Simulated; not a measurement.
The numbers below are computed, except where a source is named.
Spin polarisation of the 6d3 shell in Sg3+. Start: [Rn] 5f14 6d(up 1.5, down 1.5); electrons of 6d are moved from spin down to spin up, other shells keep equal spins. Level of theory: scalar-relativistic Kohn-Sham, BLYP, spin-polarised, spherical densities, point nucleus (a radial shooting solver on a logarithmic mesh with Libxc functionals).

[
 {"moment (Bohr magnetons)": "0", "E - E(0) (eV)": "0.000", "e(6d up) (eV)": "-29.077", "e(6d down) (eV)": "-29.077", "5f down minus up (eV)": "0.000", "6p down minus up (eV)": "0.000"},
 {"moment (Bohr magnetons)": "0.75", "E - E(0) (eV)": "-0.090", "e(6d up) (eV)": "-29.305", "e(6d down) (eV)": "-28.826", "5f down minus up (eV)": "0.092", "6p down minus up (eV)": "0.354"},
 {"moment (Bohr magnetons)": "1.5", "E - E(0) (eV)": "-0.357", "e(6d up) (eV)": "-29.504", "e(6d down) (eV)": "-28.564", "5f down minus up (eV)": "0.183", "6p down minus up (eV)": "0.704"},
 {"moment (Bohr magnetons)": "2.25", "E - E(0) (eV)": "-0.791", "e(6d up) (eV)": "-29.672", "e(6d down) (eV)": "-28.306", "5f down minus up (eV)": "0.274", "6p down minus up (eV)": "1.045"},
 {"moment (Bohr magnetons)": "3", "E - E(0) (eV)": "-1.376", "e(6d up) (eV)": "-29.813", "e(6d down) (eV)": "-28.059", "5f down minus up (eV)": "0.364", "6p down minus up (eV)": "1.374"}
]

At moment 3 the spin-polarisation energy is -1.376 eV and the 6d exchange splitting 1.754 eV, that is 0.585 eV per Bohr magneton; E = -I m^2/4 would give I = 0.611 eV.

Run times: 5 timed runs behind this took 0.42 to 0.44 s of wall time each (median 0.43 s), on one thread (processor not recorded).
